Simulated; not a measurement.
Reactions of CH₆AlBO (`B[O][AlH][CH3]`).

Gas-phase electronic energies from the program, PBE0-D4/def2-TZVP geometries. CCSD(T)/CBS adds triple-zeta CCSD(T) − MP2 to the extrapolated MP2 energy (def2 sets, frozen cores). This one scheme is used for every species. Functionals use def2-TZVPP. Elements past krypton have def2 core potentials. For I, Te outer-core shells are correlated without core-valence functions, which leaves a few kJ/mol of doubt a bond. One conformer a species, not always the lowest.

```csv
reaction,r2SCAN-D4 (kJ/mol),ωB97M-V (kJ/mol),CCSD/CBS(def2) (kJ/mol),B2PLYP (kJ/mol),CCSD(T)/CBS(def2) (kJ/mol)
`B[O][AlH][CH3]` + H₂Te → `[CH3][AlH][TeH]` + `BO`,16,19,16,22,13
`B[O][AlH][CH3]` + `[SiH3]N[SiH3]` → `[CH3][AlH][N]([SiH3])[SiH3]` + `BO`,33,33,36,42,32
`B[O][AlH][CH3]` + `C=CI` → `[CH3][AlH]/[CH]=C/I` + `BO`,120,122,126,125,121
`B[O][AlH][CH3]` + `N=C=O` → `BN=C=O` + `[CH3][AlH][OH]`,30,32,31,30,31
`B[O][AlH][CH3]` + `N=C=O` → `[CH3][AlH][N]=C=O` + `BO`,-8,-10,-12,-9,-11
`B[O][AlH][CH3]` + `CO[SiH3]` → `CO[SiH2][AlH][CH3]` + `BO`,152,158,157,163,153
`B[O][AlH][CH3]` + `O[SiH]1CN1` → `B[Si]1(O)CN1` + `[CH3][AlH][OH]`,166,174,171,176,169
`B[O][AlH][CH3]` + `O[SiH2]F` → `BO[SiH2]F` + `[CH3][AlH][OH]`,12,10,9,11,9
`B[O][AlH][CH3]` + `SBS` → `BSBS` + `[CH3][AlH][OH]`,65,68,66,69,62
`B[O][AlH][CH3]` + `O[SiH3]` → `BO[SiH3]` + `[CH3][AlH][OH]`,5,4,3,4,3
```

Largest T1 diagnostic: 0.018, for `N=C=O`.

Wall-clock times of runs on species here (3 to 15 atoms): PBE0-D4/def2-TZVPP single point (22 runs), 0.25 to 4.8 s each on 2 to 4 threads, plus one NVIDIA H100 GPU for one of the runs; PBE0-D4/def2-TZVP vibrational analysis (19 runs), 1.5 s to 2.8 min each on 2 to 4 threads. They ran on various AMD EPYC, Arm Neoverse and Intel Xeon processors (where recorded). Some hosts and some GPUs were shared with other jobs. The program was a development build.
